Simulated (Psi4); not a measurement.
Input for Psi4:
```
memory 2 GB

molecule {
1 2
C    -0.80635248    0.19869041    1.53112114
C    -0.63727399    0.16470995    0.03052585
C    -1.54847617   -0.81221274   -0.66130966
C    -0.54997227    1.50883974   -0.65586589
C     0.93429249   -0.36807611   -0.11925253
O     1.72672587    0.43617278    0.49177419
O     1.11586504   -1.35705086   -0.73251051
H    -0.15416843    0.92680138    2.00692103
H    -1.84427610    0.47409646    1.74370657
H    -0.66212793   -0.77914752    1.99130477
H    -2.58012032   -0.46803944   -0.56815920
H    -1.50089638   -1.80314843   -0.21503004
H    -1.33020590   -0.89360904   -1.72370935
H     0.09892288    2.20374074   -0.12847950
H    -0.23502313    1.42910309   -1.69656056
H    -1.55881509    1.93301212   -0.68378964
H     2.67267783    0.19250783    0.44837289
}

set {
  basis sto-3g
  reference uks
}

energy('b3lyp5')
print_variables()
```

Task: What is the computed number of basis functions (Psi4 1.11 with B3LYP5/STO-3G)?

Result: 45

Task: What is the computed <S^2> (B3LYP5/STO-3G)?

Result: 0.755

Task: What nuclear repulsion energy does B3LYP5/STO-3G give?

Result: 331.8499 Eh

Task: Predict the total energy from B3LYP5/STO-3G.

Result: -342.0535 Eh

These values belong to the state on which the SCF converged, which isn't shown to be the lowest.
